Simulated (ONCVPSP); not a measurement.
# Building the ONCV potential for nobelium (PBE, scalar-relativistic).

Input for ONCVPSP 4.0.1:

```
# ATOM AND REFERENCE CONFIGURATION
# atsym  z   nc   nv     iexc    psfile
  No 102.00   14    3        4      upf
#
#   n    l    f
    1    0    2.00
    2    0    2.00
    2    1    6.00
    3    0    2.00
    3    1    6.00
    3    2   10.00
    4    0    2.00
    4    1    6.00
    4    2   10.00
    4    3   14.00
    5    0    2.00
    5    1    6.00
    5    2   10.00
    6    0    2.00
    5    3   14.00
    6    1    6.00
    7    0    2.00
#
# PSEUDOPOTENTIAL AND OPTIMIZATION
# lmax
    3
#
#   l,   rc,      ep,       ncon, nbas, qcut
    0    2.90    0.00    3    8    2.90
    1    1.70    0.00    4    8    4.70
    2    3.05    0.34    3    7    2.60
    3    1.20    0.00    5   10   17.30
#
# LOCAL POTENTIAL
# lloc, lpopt,  rc(5),   dvloc0
    4    5    1.20    6.00
#
# VANDERBILT-KLEINMAN-BYLANDER PROJECTORs
# l, nproj, debl
    0    2    2.50
    1    2    2.00
    2    2    1.40
    3    2    3.60
#
# MODEL CORE CHARGE
# icmod, fcfact, rcfact
    3    2.00    1.40
#
# LOG DERIVATIVE ANALYSIS
# epsh1, epsh2, depsh
   -2.00    5.00    0.02
#
# OUTPUT GRID
# rlmax, drl
    6.00    0.01
#
# TEST CONFIGURATIONS
# ncnf
    4
# nvcnf
#   n    l    f
    3
    5    3   14.00
    6    1    6.00
    7    0    1.00
#
    3
    5    3   14.00
    6    1    6.00
    7    0    0.00
#
    3
    5    3   13.00
    6    1    6.00
    7    0    0.00
#
    3
    5    3   14.00
    6    1    6.00
    7    0    1.50
#
```

Command:

```bash
oncvpsp.x < No.dat > No.out
```

Resulting log (shortened: citation, most of the input echo, consistency checks and plot data are left out):

```
ONCVPSP  (Optimized Norm-Conservinng Vanderbilt PSeudopotential)
scalar-relativistic version 4.0.1

#   n    l    f        energy (Ha)
    1    0    2.00    -5.5298632E+03
    2    0    2.00    -1.0773001E+03
    2    1    6.00    -8.5453939E+02
    3    0    2.00    -2.8046417E+02
    3    1    6.00    -2.2013811E+02
    3    2   10.00    -1.7664558E+02
    4    0    2.00    -7.5447781E+01
    4    1    6.00    -5.5870781E+01
    4    2   10.00    -3.9293112E+01
    4    3   14.00    -2.2744886E+01
    5    0    2.00    -1.7413148E+01
    5    1    6.00    -1.1110612E+01
    5    2   10.00    -5.3839501E+00
    6    0    2.00    -2.3522091E+00
    5    3   14.00    -2.1236513E-01
    6    1    6.00    -9.4089508E-01
    7    0    2.00    -1.5169702E-01

Reference configufation results
  iterations    35
  all-electron total energy (Ha)   -3.65924894D+04

Begin loop to  construct optimized pseudo wave functions
and semi-local pseudopoentials for all angular momenta

   Wellstate for l =  0  n = 10
     eigenvalue =   2.3483
     asymptotic potential =   2.8483
     half-point radius =  5.6345

Calculating optimized projector #   1

 for l=   0

    Fraction of norm inside rc  0.285760
    Optimizing pswf for qcut=   2.90 a_B^-1,  ecut=   4.20 Ha
    Residual kinetic energy error=  1.12D-05 Ha
 ERROR pspot:  first pseudo wave function has node,          program will stop
 ERROR pspot: try changing psp parameters for this l
```

The run stopped because the optimised pseudo-wave of the first projector has a node, so the radial equation cannot be inverted for a potential.

The run took about 0.65 s on one core of a shared server CPU.
